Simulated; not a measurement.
Reaction (formal exchange of groups at a B–N bond): `[SiH3]N([SiH3])BCl` + `CC(C)C` → `CC(C)BCl` + `CN([SiH3])[SiH3]`

Calculated with an electronic-structure code (gas phase, PBE0-D4/def2-TZVP geometries, no zero-point term in ΔE). CCSD(T)/CBS is the MP2 limit (def2-TZVPP, def2-QZVPP) plus CCSD(T) − MP2 in def2-TZVPP, frozen cores. Functionals use def2-TZVPP. Each species was taken in one conformer, which may not be the lowest.

`[SiH3]N([SiH3])BCl`:

```xyz
12

Si   -1.289   -0.962   -0.070
N     0.009    0.210    0.156
Si    1.489    0.000   -0.765
B    -0.132    1.283    1.045
Cl   -1.635    1.477    1.964
H    -1.588   -1.676    1.193
H    -0.767   -1.930   -1.072
H    -2.507   -0.311   -0.604
H     2.097   -1.315   -0.442
H     2.420    1.097   -0.413
H     1.182    0.033   -2.218
H     0.721    2.095    1.225
```

`CC(C)C`:

Cartesian coordinates in Å:
```
C -0.035 -1.447 -0.065
C -0.397 0.024 0.074
C -0.116 0.778 -1.217
C 0.339 0.657 1.246
H -0.262 -2.002 0.849
H -0.581 -1.916 -0.888
H 1.035 -1.564 -0.267
H -1.474 0.090 0.276
H 0.951 0.740 -1.461
H -0.399 1.831 -1.134
H -0.664 0.347 -2.059
H 0.062 1.707 1.371
H 1.422 0.616 1.089
H 0.119 0.138 2.183
```

`CC(C)BCl`:

Cartesian coordinates in Å:
```
C -1.082 -0.509 -0.776
C 0.013 0.341 -0.147
C -0.093 0.368 1.383
B 1.478 0.035 -0.582
Cl 1.873 -1.132 -1.824
H -1.039 -0.486 -1.866
H -0.989 -1.554 -0.469
H -2.072 -0.161 -0.468
H -0.116 1.385 -0.487
H 0.664 1.013 1.833
H 0.033 -0.635 1.800
H -1.077 0.730 1.695
H 2.406 0.605 -0.091
```

`CN([SiH3])[SiH3]`:

Cartesian coordinates in Å:
```
C 0.716 -1.151 -0.655
N 0.003 -0.009 -0.085
Si 0.942 1.392 0.280
Si -1.646 -0.261 0.353
H 0.045 -1.761 -1.268
H 1.528 -0.815 -1.308
H 1.151 -1.798 0.115
H 0.028 2.469 0.732
H 1.690 1.819 -0.936
H 1.955 1.134 1.344
H -2.397 -0.790 -0.820
H -2.220 1.033 0.797
H -1.795 -1.262 1.450
```

```
 level  ΔE (kJ/mol)
B97M-V        167.9
  PBE0        165.2
```

Q: What does CCSD(T)/CBS give? (Best estimate.)

A: The calculation gave: +171.1 kJ/mol. The listed levels differ from it by -3.2, -5.9 kJ/mol.

Q: What do rigid-rotor, harmonic-oscillator terms from PBE0-D4/def2-TZVP frequencies (298.15 K, 1 bar) make of the CCSD(T)/CBS value? (Estimate.)

A: Computed: ΔZPE = -5.0 kJ/mol, ΔH = +168.1 kJ/mol, ΔS = 39 J/(mol·K), ΔG = +156.5 kJ/mol. Modes under 50 cm⁻¹ make the entropy rough.

Largest T1 diagnostic among the species: 0.012.

At CCSD(T), def2-SVP lies +5.4 kJ/mol from the extrapolated value and def2-TZVPP −0.2 kJ/mol. Leaving LDA and LC-ωPBE aside and taking each functional with its dispersion term where it has one, the values, not all of them listed here, spread over 8.5 kJ/mol, from revPBE-D4 to PBE-QIDH. LDA lies +6.8 kJ/mol from PBE without D4.

CCSD(T)/CBS has its own doubt, a few kJ/mol and more with outer-core shells, so smaller differences from it don't rank the levels.

Wall-clock times of runs on species here (12 to 14 atoms): LC-wPBE/def2-TZVPP single point (2 runs), 1.4 to 3 s each; PBE-D4/def2-TZVPP single point (4 runs), 1.5 to 3 s each; CCSD(T)/def2-SVP single point (4 runs), 2 to 6.5 s each; B97M-V/def2-TZVPP single point (4 runs), 3.7 to 11 s each; PBE0-D4/def2-TZVP relaxation (4 runs), 7 to 49 s each; PBE0-D4/def2-TZVP vibrational analysis (4 runs), 83 s to 3.2 min each. They ran on 4 threads of various Arm Neoverse and Intel Xeon processors. The hosts were shared, so the times are rough. The program was a development build.
